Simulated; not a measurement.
Values are calculated unless marked as measured or tabulated.
Species: Es II. Configuration: [Rn] 5f11 7s1.

Level of theory: non-relativistic Kohn-Sham, PBE, spin-unpolarised, spherical densities, point nucleus; relativity is left out, which matters for an element this heavy (a radial shooting solver on a logarithmic mesh with Libxc functionals).

Energy parts (Ry):
part                        energy
total                  -61099.0503
kinetic                 61087.6061
electron-nucleus      -144957.8330
Hartree                 23753.9892
exchange-correlation     -982.8126

Orbitals (lengths in bohr, moments of r in powers of bohr; r(max) is where P^2 peaks; r(90%) holds 90 % of the orbital's charge):
orbital  occ.  eigenvalue (Ry)      <r>  r(90%)   r(max)
1s          2        -8598.652  0.01527  0.0271  0.01014
2s          2        -1513.768  0.06372  0.0975  0.05475
2p          6        -1468.298  0.05368  0.0865  0.04233
3s          2        -390.6600   0.1577   0.229   0.1473
3p          6        -368.0485   0.1493   0.222   0.1378
3d         10        -325.7984   0.1289   0.198   0.1070
4s          2        -102.2776   0.3321   0.472   0.3181
4p          6        -91.55906   0.3303   0.474   0.3141
4d         10        -71.49804   0.3238   0.476   0.3006
4f         14        -43.47432   0.3056   0.467   0.2513
5s          2        -22.46523   0.6724   0.946   0.6414
5p          6        -18.11864   0.6965   0.988   0.6571
5d         10        -10.41263   0.7613    1.10   0.6949
6s          2         -3.26550    1.541    2.20    1.387
6p          6         -2.09896    1.746    2.54    1.524
5f         11         -1.39424    1.053    1.67   0.8128
7s          1         -0.57476    4.203    6.06    3.710

The highest occupied level is 7s at -7.820 eV. For comparison, the ionisation energy in NIST's Atomic Spectra Database is 12.2 eV (semi-empirical). In exact Kohn-Sham theory the highest level is minus the ionisation energy, but local and semilocal functionals leave it too shallow, through self-interaction and a potential that decays too fast; potentials with the right tail come closer. The electron density at the nucleus is 7.021e+05 e/bohr^3. The density falls to 0.001 e/bohr^3 at r = 4.62 bohr. Summed over all electrons, <r^2> = 75.50 bohr^2, which gives a Langevin (diamagnetic) susceptibility term of -59.8 x 10^-6 cm^3/mol. Virial ratio -V/T = 2.00019.

Beside tabulated values, note that spin-unpolarised runs miss the spin-polarisation part of the exchange energy of open shells.

Cost: the calculation behind this needed 0.14 s of wall time on one thread (processor not recorded).
